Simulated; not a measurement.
The magnesium ion Mg4+, 8 electrons, occupied as [He] 2s1.5 2p4.5 (fractional occupations, a model configuration). Method: scalar-relativistic Kohn-Sham, SCAN, spin-polarised, spherical densities, finite nucleus; open shells are filled with parallel spins first; meta-GGA in the generalised Kohn-Sham scheme; Fermi nuclear charge, rms radius 3.057 fm; computed with a radial shooting solver on a logarithmic mesh with Libxc functionals.

Local quantities along the radius. ELF = 1/(1 + alpha^2) is the electron localisation function; alpha = (tau - tau_W)/tau_unif compares the Pauli kinetic energy density with that of the uniform gas (summed over spins); 4 pi r^2 rho is in e/bohr. tau is taken from the large components.

r (bohr)	ELF	alpha	4 pi r^2 rho
0.006225	1.000	0.007194	0.4647
0.007604	1.000	0.007489	0.6697
0.009287	1.000	0.007881	0.9580
0.01134	1.000	0.008403	1.358
0.01385	1.000	0.009102	1.905
0.01692	1.000	0.01005	2.637
0.02067	1.000	0.01135	3.592
0.02525	1.000	0.01318	4.796
0.03083	1.000	0.01584	6.253
0.03766	1.000	0.01984	7.918
0.046	0.999	0.02615	9.680
0.05618	0.999	0.03667	11.34
0.06862	0.997	0.05534	12.62
0.08382	0.992	0.09107	13.23
0.1024	0.974	0.1650	12.93
0.125	0.903	0.3280	11.72
0.1527	0.675	0.6933	9.916
0.1865	0.345	1.377	8.148
0.2278	0.198	2.014	7.105
0.2783	0.242	1.769	7.166
0.3399	0.458	1.088	8.105
0.4151	0.695	0.6620	9.124
0.5071	0.810	0.4841	9.289
0.6193	0.842	0.4339	8.123
0.7564	0.823	0.4637	5.906
0.9239	0.742	0.5898	3.461
1.128	0.548	0.9076	1.575
1.378	0.250	1.733	0.5309
1.684	0.052	4.260	0.1252
2.056	0.005	13.94	0.01932

On this mesh the ELF has minima near r = 0.25 bohr, which separate the shells, and maxima near 0.62 (0.84).

The run behind this needed 0.17 s (wall time) on one thread (processor not recorded).
